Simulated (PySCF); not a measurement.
Structure problem from calculated spectra and properties.

Formula: C7H8O2.

* 13C NMR: chemical shifts (computed TMS as zero) by class: 179.5 (1 C), 109.5 (1 C), 86.3 (1 C), 66.1 (1 C), 60.5 (1 C), 21.5 (1 C), 10.6 (1 C) ppm [GIAO PBE0/pcSseg-1]
* Triplet: lowest triplet excitation (Tamm–Dancoff): 3.22 eV [TDA PBE0/def2-SVPD]
* UV, strongest line: among the 6 lowest singlet transitions: S3 at 4.89 eV (253 nm, f = 0.278) [TDDFT PBE0/def2-SVPD]
* Rotational structure: rotational constants A, B, C: 2.998, 0.834, 0.702 GHz [GFN2-xTB]
* Polarisability: 94.1 au [PBE0/def2-SVPD]
* Dipole: 4.57 D [PBE0/def2-SVPD]

The electronic properties come from PySCF, for the isolated species, density fitting. Levels stand in brackets. Geometry: GFN2-xTB, one conformer, isolated molecule. NMR classes are plain means over equivalent atoms (diastereotopic ones count apart unless rotation or inversion swaps them), as if these changed places fast.

Question: What is the compound? Reason from the data.

Answer: Numbering: `[CH3:1][O:2][C@@H:3]1[CH2:4][C@@H:5]1[C:6]#[C:7][CH:8]=[O:9]`. Its formula, C7H8O2, gives 4 degrees of unsaturation: 1 ring and 3 π bonds in the structure found. 7 carbons fall into 7 classes; from least to most shielded: aldehyde carbon [C8] (179.5 ppm), alkyne carbon [C6] (109.5 ppm), alkyne carbon [C7] (86.3 ppm), ring sp3 carbon bound to oxygen [C3] (66.1 ppm), methoxy carbon [C1] (60.5 ppm), three-membered-ring carbon [C4] (21.5 ppm), propargylic carbon [C5] (10.6 ppm). The optimised geometry has point group C1 and is an asymmetric top. Structure: `CO[C@@H]1C[C@@H]1C#CC=O`. Computed isomers that give other values at the same levels: `Cc1cc(=O)cc(C)o1` (rotational constant A: 1.964 GHz; this holds for the one conformer computed); `O=C(O)C1=CC=CCC1` (13C chemical shifts (computed TMS as zero) by class: 171.4 (1 C), 145.0 (1 C), 142.9 (1 C), 131.8 (1 C), 131.3 (1 C), 26.8 (1 C), 22.7 (1 C) ppm); `OCc1ccc(O)cc1` (13C chemical shifts (computed TMS as zero) by class: 162.6 (1 C), 136.7 (1 C), 132.1 (2 C), 118.3 (2 C), 69.1 (1 C) ppm). The assignments are read from this structure; whether some other isomer fits the data as well wasn't checked. The mirror image fits equally.

The values belong to the conformer `[CH3:1][O:2][C@@H:3]1[CH2:4][C@@H:5]1[C:6]#[C:7][CH:8]=[O:9]`: C1–O2–C3–C4 154°.

Time and hardware: 5 timed runs behind this (inputs of 17 atoms) took 28 to 78 s of wall time each (median 42 s), on one thread of Arm Neoverse V1 (where recorded). Of these: PBE0/pcSseg-1 NMR shielding (3 runs), 28 to 78 s each; TDDFT PBE0/def2-SVPD, 47 s. Each time covers all that its run computed. Some hosts were shared with other jobs, which can slow a run.
